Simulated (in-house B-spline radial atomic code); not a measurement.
The outermost shell (largest non-relativistic mean radius) with and without relativity; Dirac values are averaged over j. Computed with a B-spline radial code for spherical atoms: non-relativistic Hartree-Fock and Dirac-Hartree-Fock, averages of the configuration (point nuclei without relativity, finite nuclei with it).

For ions that NIST doesn't list, the configuration is carried over from the isoelectronic series.

```csv
ion,configuration,outermost shell,radius non-relativistic (bohr),radius Dirac (bohr),radius change (%),level non-relativistic (eV),level Dirac (eV),spin-orbit splitting (eV)
N6+,1s1,1s,0.21429,0.2141,-0.087018,-666.679,-667.11,-
Al6+,[He] 2s2 2p3,2s,0.56867,0.56708,-0.27952,-270.272,-271,-
Cl6+,[Ne] 3s1,3s,1.2834,1.2792,-0.3298,-113.395,-113.75,-
Cr6+,[Ne] 3s2 3p6,3p,0.8781,0.87598,-0.24154,-160.322,-160.55,1.2953
Tc6+,[Kr] 4d1,4d,1.3187,1.3268,0.6097,-88.965,-88.151,0.42471
Cn6+,[Rn] 5f14 6d5 7s1,7s,2.355,1.9531,-17.067,-63.489,-77.865,-
```

Time and hardware: 12 timed runs behind this needed 0.01 to 1.9 s of wall time each (median 0.17 s), on one thread (processor not recorded).
